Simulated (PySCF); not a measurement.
Several orderings of computed values.

All species are isolated and taken at one optimised geometry, non-relativistic unless stated. Electronic properties by PySCF.

The conformers computed, where there is a choice (atom-mapped SMILES and torsion angles):
- `[CH3:1][CH:2]([CH3:3])[c:4]1[cH:5][cH:6][s:7][c:8]1[C:9](=[O:10])[Cl:11]`: C1–C2–C4–C5 91°, S7–C8–C9–O10 -179°
- `[SiH3:1][O:2][CH:3]=[C:4]1[CH2:5][CH2:6]1`: Si1–O2–C3–C4 180°
- `[CH3:1][P:2]([c:3]1[cH:4][cH:5][cH:6][s:7]1)[CH:8]1[CH2:9][CH2:10]1`: C1–P2–C3–C4 -145°, C1–P2–C8–C9 -91°
- `[CH3:1][CH:2]([CH3:3])[c:4]1[cH:5][cH:6][c:7]([C:8](=[O:9])[Cl:10])[s:11]1`: C1–C2–C4–C5 63°, C6–C7–C8–O9 0°
- `[CH3:1][S:2][c:3]1[cH:4][p:5][c:6]([CH3:7])[cH:8][c:9]1[CH3:10]`: C1–S2–C3–C4 6°
- `[CH3:1][CH2:2][CH2:3][n:4]1[cH:5][c:6]([O:7][CH3:8])[n:9][n:10]1`: C1–C2–C3–N4 -66°, C2–C3–N4–C5 90°, C5–C6–O7–C8 179°
- `[CH3:1][CH2:2][n:3]1[n:4][c:5]([CH3:6])[c:7]([O:8][CH3:9])[n:10]1`: C1–C2–N3–N4 89°, C5–C7–O8–C9 180°
- `[CH2:1]=[CH:2][C@@H:3]1[CH2:4][P@:5]1(=[O:6])[C:7](=[CH2:8])[CH3:9]`: C1–C2–C3–C4 -160°, C4–P5–C7–C8 151°
- `[CH3:1][O:2][C@@H:3]1[S:4][Si@H:5]([S:6][CH3:7])[C@@H:8]1[CH3:9]`: C1–O2–C3–S4 -68°, S4–Si5–S6–C7 64°
- `[CH:1]#[C:2][C@@:3]([CH3:4])([CH2:5][SiH2:6][CH3:7])[N:8]=[CH2:9]`: C2–C3–C5–Si6 79°, C3–C5–Si6–C7 -162°, C2–C3–N8–C9 116°

The conformers of `O=COCCC(=O)O` and `C=CP1CC=C(OC)C1` aren't listed.

(1) Rank by HOMO–LUMO gap, highest first (PBE0/pcSseg-1 at GFN2-xTB geometries).
A. `O=COCCC(=O)O`
B. `C=CP1CC=C(OC)C1`
C. `CC(C)C1=CC=C(C(=O)Cl)S1`
D. `CSC1=C(C)C=C(C)P=C1`
E. `[SiH3]OC=C1CC1`
F. `CC(C)c1ccsc1C(=O)Cl`
G. `CCCn1cc(OC)nn1`
H. `C1CC1P(C)c1cccs1`

(2) Rank by smallest rotational constant, highest first (GFN2-xTB).
A. `C=C[C@@H]1C[P@]1(=O)C(=C)C`
B. `CCn1nc(C)c(OC)n1`
C. `CC(C)c1ccc(C(=O)Cl)s1`
D. `C[C@H]1CC=C(/C1=N/[H])F`

(3) Rank by HOMO energy, highest first (PBE0/pcSseg-1 at GFN2-xTB geometries).
A. `C(C)(c1c(scc1)C(=O)Cl)C`
B. `c1(cc(C)c(cp1)SC)C`
C. `CCCn1cc(OC)nn1`
D. `CO[C@@H]1S[Si@H](SC)[C@@H]1C`

(4) Rank by dipole moment, highest first (PBE0/pcSseg-1 at GFN2-xTB geometries).
A. `C#C[C@@](C)(C[SiH2]C)N=C`
B. `CCCn1cc(OC)nn1`
C. `C=C[C@@H]1C[P@]1(=O)C(=C)C`
D. `C(c1sc(C(C)C)cc1)(=O)Cl`
E. `CC(C)c1ccsc1C(=O)Cl`

(5) By how much do the two ends of that ranking differ?

Results:

(1) A (8.41 eV), E (6.88 eV), G (6.48 eV), B (6.29 eV), H (5.66 eV), F (5.31 eV), C (5.18 eV), D (4.89 eV).

(2) D (1.322 GHz), A (0.854 GHz), B (0.717 GHz), C (0.391 GHz).

(3) B (-6.14 eV), C (-6.45 eV), D (-6.77 eV), A (-7.56 eV).

(4) D (5.43 D), E (4.26 D), C (3.95 D), B (3.05 D), A (2.25 D).

(5) By 3.18 D, between `CC(C)c1ccc(C(=O)Cl)s1` and `C#C[C@@](C)(C[SiH2]C)N=C`.

Time and hardware: 13 timed runs behind this (inputs of 14 to 22 atoms) took 23 s to 2 min of wall time each (median 50 s), on one thread of various AMD EPYC, Arm Neoverse and Intel Xeon processors (where recorded). Some hosts were shared, so the times are rough.
